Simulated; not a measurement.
Start from `FCBr` and change one atom or group to get `FC([SiH3])Br`.

PBE0-D4/def2-TZVP geometries, multiplicity 1.

Scalar relativity is left out up to krypton. Spin–orbit coupling is left out; it splits and shifts lone-pair levels of the heavy atoms by tenths of an eV.

| property | `FCBr` |
| --- | --- |
| size of the dipole moment (PBE/def2-TZVPP) / D | 1.67 |
| size of the dipole moment (B3LYP/def2-TZVPP) / D | 1.75 |
| HOMO energy (PBE/def2-TZVPP) / eV | -6.94 |
| HOMO–LUMO gap (PBE/def2-TZVPP) / eV | 5.75 |
| HOMO–LUMO gap (ωB97M-V/def2-TZVPP) / eV | 12.45 |
| HOMO energy (ωB97M-V/def2-TZVPP) / eV | -10.56 |

(1) Give the same properties after the change, and the shifts. (Estimate.)

Results:

(1) The program gave:
```tsv
property	`FC([SiH3])Br`	shift
size of the dipole moment (PBE/def2-TZVPP) / D	1.57	-0.10
size of the dipole moment (B3LYP/def2-TZVPP) / D	1.73	-0.02
HOMO energy (PBE/def2-TZVPP) / eV	-6.74	0.20
HOMO–LUMO gap (PBE/def2-TZVPP) / eV	5.16	-0.59
HOMO–LUMO gap (ωB97M-V/def2-TZVPP) / eV	11.59	-0.86
HOMO energy (ωB97M-V/def2-TZVPP) / eV	-10.28	0.28
```

With PBE0 the HOMO rises by 0.24 eV and the LUMO falls by 0.45 eV, so the gap narrows by about 0.69 eV. PBE moves the HOMO by 0.20 eV and ωB97M-V by 0.28 eV. Dipoles are sizes alone; their direction can turn.

B3LYP here is the variant with VWN-RPA as its local correlation; programs differ in this.

Positive LUMOs are unbound, so they and the gaps depend on the basis.

Wall times of runs on species here (5 to 8 atoms): PBE0-D4/def2-TZVPP single point (2 runs), 0.85 to 2.6 s each on 2 to 4 threads; B97M-V/def2-TZVPP single point, 2.6 s on 2 threads; PBE0-D4/def2-TZVP vibrational analysis, 14 s on 2 threads; PBE0-D4/def2-TZVP relaxation (2 runs), 6.5 to 22 s each on 2 to 4 threads. The processor was Arm Neoverse V1 (where recorded). Some hosts were shared, so the times are rough. The program was a development build.
